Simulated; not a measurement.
All-electron atom: Pa in [Rn] 5f2 6d2 7s1 (not the ground configuration). All-electron calculation, Dirac Kohn-Sham, PBE, spin-unpolarised, spherical densities, point nucleus; open shells fill j = l - 1/2 first. Program: a radial shooting solver on a logarithmic mesh with Libxc functionals.

Unscreened Slater integrals over Kohn-Sham orbitals (eV). Large and small components are both included. Empty in this configuration: 6d5/2.

| integral | value |
|---|---|
| F0(5f5/2,5f5/2) | 15.510 |
| F2(5f5/2,5f5/2) | 7.3806 |
| F4(5f5/2,5f5/2) | 4.7138 |
| F0(5f5/2,6d3/2) | 9.1716 |
| F2(5f5/2,6d3/2) | 3.0963 |
| G1(5f5/2,6d3/2) | 2.3802 |
| G3(5f5/2,6d3/2) | 1.5969 |
| F0(5f5/2,7s1/2) | 7.2203 |
| G3(5f5/2,7s1/2) | 0.60635 |
| F0(5f5/2,6p3/2) | 13.518 |
| F2(5f5/2,6p3/2) | 6.1815 |
| G2(5f5/2,6p3/2) | 4.5438 |
| G4(5f5/2,6p3/2) | 3.2540 |
| F0(5f5/2,6d5/2) | 8.6387 |
| F2(5f5/2,6d5/2) | 2.7581 |
| F4(5f5/2,6d5/2) | 1.4844 |
| G1(5f5/2,6d5/2) | 2.0267 |
| G3(5f5/2,6d5/2) | 1.3665 |
| G5(5f5/2,6d5/2) | 0.98909 |
| F0(6d3/2,6d3/2) | 7.3159 |
| F2(6d3/2,6d3/2) | 3.6627 |
| F0(6d3/2,7s1/2) | 6.3053 |
| G2(6d3/2,7s1/2) | 2.4909 |
| F0(6d3/2,6p3/2) | 8.9573 |
| F2(6d3/2,6p3/2) | 3.9697 |
| G1(6d3/2,6p3/2) | 4.3015 |
| G3(6d3/2,6p3/2) | 2.6537 |
| F0(6d3/2,6d5/2) | 7.0376 |
| F2(6d3/2,6d5/2) | 3.4979 |
| G2(6d3/2,6d5/2) | 3.4890 |
| G4(6d3/2,6d5/2) | 2.2518 |
| F0(7s1/2,7s1/2) | 5.7605 |
| F0(7s1/2,6p3/2) | 7.1114 |
| G1(7s1/2,6p3/2) | 0.76928 |
| F0(7s1/2,6d5/2) | 6.1388 |
| G2(7s1/2,6d5/2) | 2.5948 |
| F0(6p3/2,6p3/2) | 12.578 |
| F2(6p3/2,6p3/2) | 6.8511 |
| F0(6p3/2,6d5/2) | 8.4674 |
| F2(6p3/2,6d5/2) | 3.5668 |
| G1(6p3/2,6d5/2) | 3.6622 |
| G3(6p3/2,6d5/2) | 2.2631 |
| F0(6d5/2,6d5/2) | 6.7873 |
| F2(6d5/2,6d5/2) | 3.3675 |
| F4(6d5/2,6d5/2) | 2.1678 |

Cost: the run behind this needed 0.26 s of wall time on one thread (processor not recorded).
